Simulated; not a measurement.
Isoelectronic series with 7 electrons, each ion in its NIST ground configuration. All-electron calculation, scalar-relativistic Kohn-Sham, r2SCAN, spin-polarised, spherical densities, finite nucleus; open shells are filled with parallel spins first (spin-orbit coupling, left out, can overturn this in heavy ions); meta-GGA in the generalised Kohn-Sham scheme; Fermi nuclear charge, rms radius of each element as measured or else 0.836 A^(1/3) + 0.57 fm. Program: a radial shooting solver on a logarithmic mesh with Libxc functionals. Total energies (hartree) and mean radii <r> (bohr):

ion    configuration  E (hartree)    2p up  2s down
N       [He] 2s2 2p3    -54.61627    1.414    1.382
Mg5+    [He] 2s2 2p3   -187.37734   0.5681   0.6378
Cl10+   [He] 2s2 2p3   -402.26725   0.3601   0.4144
Ti15+   [He] 2s2 2p3   -700.07514   0.2637   0.3064
Co20+   [He] 2s2 2p3  -1081.98062   0.2079   0.2426
Ge25+   [He] 2s2 2p3  -1549.53065   0.1713   0.2003
Rb30+   [He] 2s2 2p3  -2104.66702   0.1456   0.1701
Mo35+   [He] 2s2 2p3  -2749.76067   0.1263   0.1474
Ag40+   [He] 2s2 2p3  -3487.67108   0.1115   0.1297
Te45+   [He] 2s2 2p3  -4321.80117  0.09956   0.1155
La50+   [He] 2s2 2p3   -5256.2062  0.08983   0.1038
Sm55+   [He] 2s2 2p3   -6295.6506  0.08170  0.09390
Ho60+   [He] 2s2 2p3   -7445.8523  0.07482  0.08545
Hf65+   [He] 2s2 2p3   -8713.5361  0.06889  0.07811
Ir70+   [He] 2s2 2p3  -10106.8569  0.06374  0.07165
Pb75+   [He] 2s2 2p3  -11635.4459  0.05920  0.06590

Estimate the row of Fr80+ ([He] 2s2 2p3).

Answer. E (hartree) -13310.8517; 2p up 0.05518; 2s down 0.06073.

Run times: 17 timed runs behind this needed 0.09 to 0.15 s of wall time each (median 0.1 s), on one thread (processor not recorded).
